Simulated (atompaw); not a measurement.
How hard is this K PAW (atompaw) potential?

potassium, PAW, made with atompaw 4.2.0.5 (LDA (PW92), scalar-relativistic). Core [Ne], reference 3s2 3p6 4s1 4p0. Waves: 3s (bound): rc 1.45 bohr; 4s (bound): rc 2.50 bohr; 3p (bound): rc 1.60 bohr; 4p (bound, empty): rc 2.50 bohr; 3d channel at -0.2 Ry: rc 2.50 bohr. Local part: bessel scheme, radius 2.30 bohr. Core correction: smooth core density matched at 1.40 bohr. Augmentation charge: sinc compensation charge, radius 2.00 bohr; PAW radius 2.50 bohr; waves and projectors: custom rrkj vanderbiltortho.

The pseudo-atom Hamiltonian at the reference potential is diagonalised in spherical Bessel functions j_l(qr) that vanish at 20 bohr, with q² up to the cutoff. All-electron valence levels (Ry): 3s -2.5858, 4s -0.1784, 3p -1.3846, 4p -0.0616.

Question: How do the lowest levels (Ry) of each channel move with the cutoff, and are there ghosts?

Answer:

| cutoff (Ry) | s #1 | s #2 | p #1 | p #2 | d #1 | f #1 | Σ f·Δε (mRy) |
| --- | --- | --- | --- | --- | --- | --- | --- |
| 8 | -2.5488 | -0.1581 | -1.2420 | -0.0459 | 0.0139 | 0.0872 | 950.5 |
| 12 | -2.5731 | -0.1746 | -1.2745 | -0.0507 | 0.0112 | 0.0872 | 690.5 |
| 18 | -2.5839 | -0.1783 | -1.3526 | -0.0604 | 0.0108 | 0.0872 | 196.4 |
| 25 | -2.5853 | -0.1784 | -1.3820 | -0.0613 | 0.0108 | 0.0872 | 16.9 |
| 30 | -2.5856 | -0.1784 | -1.3842 | -0.0613 | 0.0108 | 0.0872 | 3.0 |
| 40 | -2.5857 | -0.1784 | -1.3844 | -0.0614 | 0.0108 | 0.0872 | 1.5 |
| 50 | -2.5857 | -0.1784 | -1.3846 | -0.0614 | 0.0108 | 0.0872 | 0.7 |
| 60 | -2.5857 | -0.1784 | -1.3846 | -0.0614 | 0.0108 | 0.0872 | 0.2 |
| 400 | -2.5858 | -0.1784 | -1.3847 | -0.0614 | 0.0108 | 0.0872 | 0.0 |

Result: no extra level below or beside the all-electron valence levels (s, p, d, f tested); 10 mRy is reached at 30 Ry and 1 mRy at 50 Ry.

Run time: the atompaw run behind this took 2.2 s (wall time) on one thread (processor not recorded).
